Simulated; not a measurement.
The same path of CH3AlF2 + H2 (9 atoms, charge 0, multiplicity 1) was run twice with different band settings. Lost on the way: H8–H9. Made: Al1–H8, F2–H9.

Computed with RKS BHLYP-D4/def2-SVPD.

Relaxed end points:

```xyz
9
Properties=species:S:1:pos:R:3
Al -0.098 0.166 0.177
F -0.146 0.511 1.803
F 1.411 0.188 -0.522
C -1.701 0.024 -0.875
H -2.502 -0.468 -0.316
H -2.071 1.013 -1.162
H -1.530 -0.538 -1.797
H 0.370 -2.064 0.415
H 0.081 -1.914 1.098
```

```xyz
9
Properties=species:S:1:pos:R:3
Al -0.161 -0.901 -0.163
F -0.135 -0.202 1.795
F 1.263 0.060 -0.116
C -1.732 -0.087 -0.952
H -2.654 -0.493 -0.522
H -1.750 0.998 -0.809
H -1.781 -0.272 -2.030
H 0.100 -2.436 0.013
H 0.664 0.249 1.603
```

Common settings: movable images 5; climbing image yes; optimiser quadratic models (default); start path through a guess of the saddle point; force threshold 0.05 eV/Å; iteration limit 60; end points relaxed.

| run | spring |
| --- | --- |
| 1 | 5.0 eV/Å² |
| 2 | 0.5 eV/Å² |

Task: What does each run give, and how far can it be trusted?

Result: Run 1: converged after 13 iterations, highest image 1.519 eV above the first end. Neighbouring images differ by up to 1.3 eV, so the band resolves the path poorly. A vibrational analysis at the climbing image gives one clearly imaginary mode, 927i cm⁻¹, and a faint second one (28i cm⁻¹) that may be numerical noise or a soft torsion: probably a first-order saddle point.
Run 2: converged after 19 iterations, highest image 1.524 eV above the first end. Neighbouring images differ by up to 1.4 eV, so the band resolves the path poorly. The order of the point at the top wasn't checked.
The orbitals stay closed-shell, which can raise the energy where a bond breaks towards radicals; this wasn't checked here.

Wall times: BHLYP-D4/def2-SVPD relaxation (2 runs, 9 atoms), 51 to 65 s each; BHLYP-D4/def2-SVPD vibrational analysis, 74 s; BHLYP-D4/def2-SVPD path search (2 runs, 9 atoms), 2.7 to 3.8 min each. They ran on 4 threads of Intel Xeon Platinum 8259CL (Skylake/Cascade Lake). Launch command: `dft run input.yaml --threads 4 --pin off --max-ram 5120MiB --backend cpu --events-out ev --progress --plain --runs-dir out`. Each time covers all that its run computed. The hosts were shared with other jobs. The program was a development build.
